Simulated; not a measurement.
The gradient vanishes at this geometry of W(O)2(OH)2 (point group Cs).

```xyz
7

W      0.1365     0.0114     0.0035
O      1.1187     0.9033    -1.1246
O      0.8907    -0.9404     1.4535
O     -0.6688    -1.3772    -1.0089
H     -0.0763    -1.9554    -1.5159
O     -0.9320     1.3077     0.8863
H     -0.4687     2.0505     1.3059
```
Charge 0, spin multiplicity 3.

A frequency calculation with r2SCAN/def2-TZVP with def2 ECPs, unrestricted follows. What does it show?

First-order saddle, 52i cm⁻¹. Harmonic wavenumbers (cm⁻¹): 52i, 150, 165, 181, 237, 310 (the lowest ones). The lowest imaginary mode moves mainly H5, H7, O3. Stepping along it and relaxing lowers the energy by 9.75 kcal/mol: the bonds are kept, in a shape that is four-coordinate with largest angles of 119° and 117° (that point against this one: sorted bond angles differing by up to 30°; H–O–W–O torsions 0/23/82/134/143° against 54/74/173/174°), and the point group is then C1 (minimum). At this level the state lies 93.5 kcal/mol above the end found at multiplicity 1. At this point <S²> = 2.01. Spin–orbit coupling is left out, which matters for heavy atoms.
